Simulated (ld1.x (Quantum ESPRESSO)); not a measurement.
## Plane-wave convergence, TM semilocal potential for polonium (Po)

Po (Z = 84), norm-conserving Troullier–Martins (semilocal form), made with ld1.x (Quantum ESPRESSO) 7.5 (PBEsol, scalar-relativistic). Core [Xe] 4f14 5d10, reference 6s2 6p3 (charge +1). Waves: 6s (bound): rc 1.90 bohr; 6p (bound): rc 2.45 bohr. Local part: the p channel. Core correction: a·sin(br)/r model core inside 1.60 bohr.

The pseudo-atom Hamiltonian at the reference potential is diagonalised in spherical Bessel functions j_l(qr) that vanish at 20 bohr, with q² up to the cutoff. All-electron valence levels (Ry): 6s -1.8422, 6p -0.9567.

Question: How do the lowest levels (Ry) of each channel move with the cutoff, and are there ghosts?

Answer:

```
cutoff (Ry)     s #1     s #2     p #1  Σ f·Δε (mRy)
          8  -1.7755  -0.3607  -0.9382         189.0
         12  -1.8236  -0.3713  -0.9532          48.0
         18  -1.8267  -0.3721  -0.9558          33.8
         25  -1.8349  -0.3731  -0.9564          15.7
         30  -1.8397  -0.3740  -0.9567           5.1
         40  -1.8416  -0.3744  -0.9567           1.3
         50  -1.8418  -0.3744  -0.9567           0.7
         60  -1.8421  -0.3745  -0.9567           0.2
        400  -1.8422  -0.3745  -0.9567           0.0
```

Result: no extra level below or beside the all-electron valence levels (s, p tested); the semilocal form is local in each channel, so this says nothing of the separable form that plane-wave codes build from it; 10 mRy is reached at 30 Ry and 1 mRy at 50 Ry.

The run behind this took 3.5 s of wall time on one thread (processor not recorded).
